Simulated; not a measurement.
## Molecular dynamics of CH$_{5}$F$_{2}$NOSi

input.yaml

```yaml
crystal:
  periodic: [false, false, false]
  atoms:
    - { symbol: "N", position_ang: [-0.476017, -1.518336, 0.908092] }
    - { symbol: C, position_ang: [0.495267, -0.201539, 0.791893] }
    - { symbol: F, position_ang: [1.671406, -0.644503, 1.312986] }
    - { symbol: O, position_ang: [0.67036, 0.01047, -0.561164] }
    - { symbol: Si, position_ang: [0.041738, 1.432153, -1.175712] }
    - { symbol: F, position_ang: [-1.577766, 1.286475, -1.225175] }
    - { symbol: H, position_ang: [-0.914359, -1.775556, 0.020797] }
    - { symbol: H, position_ang: [-0.048015, -2.295329, 1.417521] }
    - { symbol: H, position_ang: [-0.703505, -0.47658, 1.427736] }
    - { symbol: H, position_ang: [0.367823, 2.600233, -0.330626] }
    - { symbol: H, position_ang: [0.538367, 1.525409, -2.565848] }
basis:
  gaussian: { orbitals: def2-SVP }
hamiltonian:
  xc: b3lyp
  dispersion: d4
md:
  timestep: 0.5
  n_steps: 200
  ensemble: nve
  temperature: 100.0
  initial_velocities: maxwell_boltzmann
  seed: 5146
```

Run as:

```bash
$ dft run input.yaml --threads 2 --pin off --max-ram 3072MiB --backend cpu --events-out ev --progress --plain --runs-dir out
```

It starts at the highest image of a converged band. Of that band: Neighbouring images differ by up to 3.5 eV, so the band resolves the path poorly. A vibrational analysis at the climbing image gives one clearly imaginary mode, 1557i cm⁻¹: a first-order saddle point.

Output, in part (step lines, the closing report, with atoms numbered from 0):

```
md step     0: t =     0.00 fs  T =   100.0 K  F+E_penalty+E_count = -17956.50438249 eV  E_kin = 0.116334 eV  conserved = -17956.38804849 eV  (27 SCF iters)
md step     1: t =     0.50 fs  T =    99.2 K  F+E_penalty+E_count = -17956.50344870 eV  E_kin = 0.115411 eV  conserved = -17956.38803738 eV  (31 SCF iters)
md step     2: t =     1.00 fs  T =    96.9 K  F+E_penalty+E_count = -17956.50072036 eV  E_kin = 0.112715 eV  conserved = -17956.38800555 eV  (30 SCF iters)
md step     3: t =     1.50 fs  T =    93.5 K  F+E_penalty+E_count = -17956.49670110 eV  E_kin = 0.108740 eV  conserved = -17956.38796101 eV  (25 SCF iters)
md step     4: t =     2.00 fs  T =    89.5 K  F+E_penalty+E_count = -17956.49208616 eV  E_kin = 0.104170 eV  conserved = -17956.38791663 eV  (25 SCF iters)
md step     5: t =     2.50 fs  T =    85.7 K  F+E_penalty+E_count = -17956.48757063 eV  E_kin = 0.099688 eV  conserved = -17956.38788269 eV  (24 SCF iters)
md step     6: t =     3.00 fs  T =    82.4 K  F+E_penalty+E_count = -17956.48368793 eV  E_kin = 0.095824 eV  conserved = -17956.38786354 eV  (25 SCF iters)
md step     7: t =     3.50 fs  T =    79.8 K  F+E_penalty+E_count = -17956.48074216 eV  E_kin = 0.092886 eV  conserved = -17956.38785591 eV  (24 SCF iters)
[... lines left out ...]
Total energy: -17957.30296452 eV, -659.9187120488 hartree
Atom 0 at    -0.303298    -1.476711     0.856554 Å, force    -5.340604    -2.630636     2.177272 eV/Å
Atom 1 at     0.376486    -0.408090     0.977957 Å, force     8.206767     7.306358    -3.462529 eV/Å
Atom 2 at     1.723017    -0.764632     1.293585 Å, force    -0.115023     0.012181    -0.031871 eV/Å
Atom 3 at     0.570157     0.127144    -0.494818 Å, force     0.432030    -1.323595     1.029076 eV/Å
Atom 4 at     0.001500     1.457634    -1.233966 Å, force     0.639668    -1.169701     0.285643 eV/Å
Atom 5 at    -1.607281     1.300875    -1.280005 Å, force    -0.498054     0.548253    -0.194232 eV/Å
Atom 6 at     0.010467    -2.347146     0.445687 Å, force     0.453373     0.343057    -0.055104 eV/Å
Atom 7 at    -1.050916    -1.500515     1.533059 Å, force    -0.540109    -0.867397    -0.033008 eV/Å
Atom 8 at     0.563778     0.793089     1.406368 Å, force    -2.738044    -3.544793     0.362063 eV/Å
Atom 9 at     0.451468     2.530920    -0.348445 Å, force    -0.304256     0.964374    -0.006905 eV/Å
Atom 10 at     0.575897     1.415530    -2.598884 Å, force    -0.195747     0.361899    -0.070406 eV/Å
Dipole moment:    -0.288223    -0.202374     0.348613 e Å
```

The steps, from the saved trajectory:

```csv
time (fs),T (K),potential energy less start (eV),conserved less start (meV/atom)
0.0,100,0.000,0.00
3.0,82,0.021,0.02
6.0,84,0.019,0.03
9.0,224,-0.143,0.12
12.0,1042,-1.094,0.20
15.0,2629,-2.950,-0.76
18.0,2109,-2.340,-0.29
21.0,720,-0.720,0.11
24.0,373,-0.316,0.18
27.0,1458,-1.581,-0.17
30.0,2615,-2.931,-0.41
33.0,1819,-2.000,-0.06
36.0,507,-0.472,0.19
39.0,805,-0.819,0.17
42.0,1909,-2.124,-1.75
45.0,2453,-2.760,-2.03
48.0,1123,-1.188,0.22
51.0,1022,-1.072,0.05
54.0,1974,-2.184,-0.38
57.0,1477,-1.583,1.72
60.0,1696,-1.860,-0.23
63.0,825,-0.842,0.14
66.0,1390,-1.501,0.02
69.0,2240,-2.513,-2.09
72.0,1793,-1.992,-2.03
75.0,702,-0.697,0.29
78.0,1359,-1.465,-0.08
81.0,2428,-2.724,-1.49
84.0,1472,-1.603,-0.69
87.0,914,-0.947,0.09
90.0,1408,-1.523,-0.08
93.0,2082,-2.311,-0.49
96.0,1650,-1.807,-0.41
99.0,831,-0.849,0.06
```

All steps were run. The conserved energy stayed within 2.3 meV per atom of its start (net change 0.094 meV per atom), so there is no drift, though single steps change it by up to 23 meV in the whole system, a sign of fast motions only just resolved. The system heated up, since it started high on the potential surface and ran downhill. A run of 0.1 ps of so small a system gives no equilibrium averages. The orbitals stay closed-shell, which can raise the energy where a bond breaks towards radicals; this wasn't checked here.

The step under study would form N1–H9 and break C2–H9. These pairs go: N1–H9 1.19 → 2.49 Å, C2–H9 1.38 → 1.29 Å. In the last frame they stand as before the step (other bonds may differ from the relaxed reactants and products). These pairs come and go: their bonding changes 14 times, last at 90 of 100 fs, so the outcome isn't settled. It ends as one piece, CH5F2NOSi. Pairs count as bonded within 1.25 times the sum of covalent radii (0.12 Å more for H–H).

Last frame:

```xyz
11
Properties=species:S:1:pos:R:3
N -0.303 -1.477 0.857
C 0.377 -0.408 0.978
F 1.723 -0.765 1.294
O 0.570 0.127 -0.495
Si 0.002 1.458 -1.234
F -1.607 1.301 -1.280
H 0.011 -2.347 0.446
H -1.051 -1.500 1.533
H 0.564 0.793 1.406
H 0.452 2.531 -0.348
H 0.576 1.415 -2.599
```

Run time: 10 min on 2 threads of Arm Neoverse V1 (shared host), peak memory 0.26 GiB.
